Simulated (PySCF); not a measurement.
Choosing a molecule for a target property.

Each SMILES stands for a single optimised conformer of the isolated species, non-relativistic unless stated. Electronic properties by PySCF.

Dipoles, sizes and rotational constants follow the conformer. The torsions of the flexible species, by atom-mapped SMILES:
- `[SiH3:1][SiH2:2][NH:3][Si@H:4]1[CH2:5][NH:6][SiH2:7]1`: Si1–Si2–N3–Si4 -170°, Si2–N3–Si4–C5 177°
- `[CH:1]1=[C:2]([CH:3]2[CH2:4][CH2:5][CH2:6]2)[S:7][SiH2:8]1`: C1–C2–C3–C4 132°
- `[F:1][CH2:2]/[C:3]([F:4])=[C:5]1/[CH2:6][CH:7]=[CH:8][CH2:9][O:10]1`: F1–C2–C3–F4 94°
- `[CH:1]#[C:2][Si@@H:3]1[SiH2:4][CH2:5][C@@H:6]1[CH2:7][SiH3:8]`: C5–C6–C7–Si8 60°

The conformers of `CC#CC[SiH2]O[C@@H](C)CO` and `O=C(CO[SiH3])C1CCCC1` aren't listed.

Task: Wanted: HOMO–LUMO gap above 5.8 eV (PBE0/pcSseg-1) and HOMO energy below -7.3 eV (PBE0/pcSseg-1), at GFN2-xTB geometries. Which candidate meets both?
A. `O([SiH3])CC(=O)C1CCCC1`
B. `C1=C(C2CCC2)S[SiH2]1`
C. `N([Si@@H]1[SiH2]NC1)[SiH2][SiH3]`
D. `CC#CC[SiH2]O[C@@H](C)CO`

Result: A. Computed values:
| species | HOMO–LUMO gap | HOMO energy |
| --- | --- | --- |
| C1=C(C2CCC2)S[SiH2]1 | 5.72 eV | -6.16 eV |
| N([Si@@H]1[SiH2]NC1)[SiH2][SiH3] | 5.97 eV | -6.49 eV |
| O([SiH3])CC(=O)C1CCCC1 | 6.68 eV | -7.48 eV |
| CC#CC[SiH2]O[C@@H](C)CO | 7.62 eV | -7.04 eV |

Task: Wanted: dipole moment between 0.8 D and 1.2 D (PBE0/pcSseg-1) and smallest rotational constant below 0.65 GHz (GFN2-xTB), at GFN2-xTB geometries. Which candidate meets both?
A. `C#C[Si@@H]1[SiH2]C[C@@H]1C[SiH3]`
B. `FC/C(F)=C1/CC=CCO1`
C. `[SiH3][SiH2]N[Si@H]1CN[SiH2]1`
D. `C1=C(C2CCC2)S[SiH2]1`
E. `CC#C[Si@H]1[SiH2][C@H](C)[SiH2]1`

Result: C. Computed values:
```
                         species  dipole moment  smallest rotational constant
C#C[Si@@H]1[SiH2]C[C@@H]1C[SiH3]         0.42 D                     0.574 GHz
   [SiH3][SiH2]N[Si@H]1CN[SiH2]1         1.08 D                     0.434 GHz
CC#C[Si@H]1[SiH2][C@H](C)[SiH2]1         1.31 D                     0.512 GHz
            C1=C(C2CCC2)S[SiH2]1         1.60 D                     0.791 GHz
              FC/C(F)=C1/CC=CCO1         3.80 D                     0.728 GHz
```

Timing: 7 timed runs behind this (PBE0/pcSseg-1 NMR shielding; inputs of 18 to 24 atoms) needed 71 s to 2.2 min of wall time each (median 82 s), on one thread of various Arm Neoverse and Intel Xeon processors. The hosts were shared with other jobs.
